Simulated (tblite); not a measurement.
Compound: C7H12N (doublet state).
Cartesian coordinates in Å at the GFN2-xTB level; atoms count from 1:
```
atom  x, y, z in Å
C1     2.1319    0.1716   -0.2015
C2     0.8423    0.1792    0.6550
C3     0.4338   -1.2371    0.9436
C4    -0.7085   -1.7761    0.5512
C5    -1.7558   -1.0327   -0.2184
C6    -1.1438    0.1742   -0.9429
C7    -0.2680    0.9207   -0.0037
N8    -0.1494    2.3141   -0.1297
H9     2.4339    1.1917   -0.4246
H10    2.9384   -0.3316    0.3277
H11    1.9508   -0.3507   -1.1374
H12    1.0966    0.6697    1.6071
H13    1.1544   -1.8248    1.4968
H14   -0.9383   -2.8048    0.7958
H15   -2.5292   -0.6917    0.4783
H16   -2.2366   -1.7018   -0.9367
H17   -1.9304    0.8242   -1.3337
H18   -0.5731   -0.2045   -1.8048
H19    0.2557    2.7556    0.6865
H20   -1.0097    2.7655   -0.4115
```

Method: GFN2-xTB as coded in tblite; computed harmonic values from a numerical Hessian at the method's own geometry, unscaled. Errors from tens to a few hundred cm⁻¹ against measured bands are possible. One conformer, not necessarily the lowest. Open shells enter through the occupations alone, without spin polarisation, and single modes of such species can be off by tens of per cent.

Harmonic wavenumbers (cm⁻¹): 74.2, 104.4, 195.2, 208.4, 246.7, 266.6, 327.5, 403.1, 439.2, 471.8, 516.8, 710.1, 758.2, 772.6, 807.9, 880.0, 918.7, 933.4, 944.5, 1007.1, 1016.1, 1028.9, 1044.1, 1072.1, 1108.5, 1144.3, 1171.9, 1217.0, 1263.6, 1270.1, 1293.3, 1313.6, 1345.1, 1356.0, 1387.2, 1403.0, 1469.5, 1476.6, 1492.0, 1499.1, 1506.2, 1728.9, 2825.0, 2848.2, 2925.7, 2958.6, 2965.2, 3018.4, 3039.1, 3042.8, 3044.9, 3061.7, 3372.8, 3433.0.

A = 2712, B = 2098, C = 1382 MHz; mass 110.097 u (most abundant isotopes); point group C1, symmetry number 1; spin multiplicity 2.

Q: What is the zero-point energy?

A: ½Σν̃ = 38064 cm⁻¹ = 455.35 kJ/mol.

Q: Entropy at 350 K, 1 bar (ideal gas, RRHO, classical rotation)?

A: Translation 170.82, rotation 119.59, vibration 111.08, spin (R ln 2) 5.76: S = 407.2 J/(mol K).

Q: And Cp and H(350 K) − H(0)?

A: Cp = 169.62 J/(mol K), of which vibrations give 136.36 (their classical limit is 54 R = 449.0); H(350 K) − H(0) = 33.65 kJ/mol without the zero-point energy, 22.01 from vibrations.

Q: Blend soft modes into free rotors: weight 1/[1 + (100 cm⁻¹/ν̃)⁴] for the oscillator and the rest for a rotor with moment μB/(μ + B), μ = h/(8π²ν), B = 10⁻⁴⁴ kg m². What vibrational entropy results?

A: 106.37 J/(mol K) in place of 111.08, which changes −T·S at 350 K by +1.65 kJ/mol.

Q: How do the functions run with temperature in this model?

A: 
| T (K) | S (J/(mol K)) | Cp (J/(mol K)) | H − H(0) (kJ/mol) | G − H(0) (kJ/mol) | ln q(vib) |
| --- | --- | --- | --- | --- | --- |
| 50 | 237.1 | 45.5 | 1.87 | -9.99 | 0.18 |
| 100 | 274.9 | 66.2 | 4.66 | -22.83 | 0.85 |
| 298.15 | 382.0 | 146.3 | 25.46 | -88.42 | 4.69 |
| 373.15 | 418.4 | 179.9 | 37.70 | -118.44 | 6.30 |
| 500 | 478.4 | 230.9 | 63.86 | -175.35 | 9.13 |
| 750 | 586.9 | 303.6 | 131.36 | -308.82 | 14.85 |
| 1000 | 681.2 | 351.2 | 213.60 | -467.61 | 20.42 |

q(vib) and H(0) count from the zero-point level.

Q: Which modes carry the vibrational entropy at 350 K?

A: 74.2 cm⁻¹: 18.22; 104.4 cm⁻¹: 15.41; 195.2 cm⁻¹: 10.36; 208.4 cm⁻¹: 9.85; 246.7 cm⁻¹: 8.55; 266.6 cm⁻¹: 7.96 J/(mol K); the other 48 give 40.73 together.

Q: What must be added to the electronic energy to get the Gibbs energy at 350 K and 1 bar?

A: ZPE + [H(350 K) − H(0)] − T·S = 455.35 + 33.65 − 142.54 = 346.46 kJ/mol.

Hindered rotation and anharmonicity are outside this model. Other conformers, if any are populated, would add a mixing term that is left out. The structure is chiral; the term R ln 2 for an equal mix with its mirror image is left out.

The GFN2-xTB harmonic vibrations run behind this (20 atoms in its input) took 0.64 s (wall time) on one thread of Intel Xeon Platinum 8488C. The host was shared, so the time is rough.
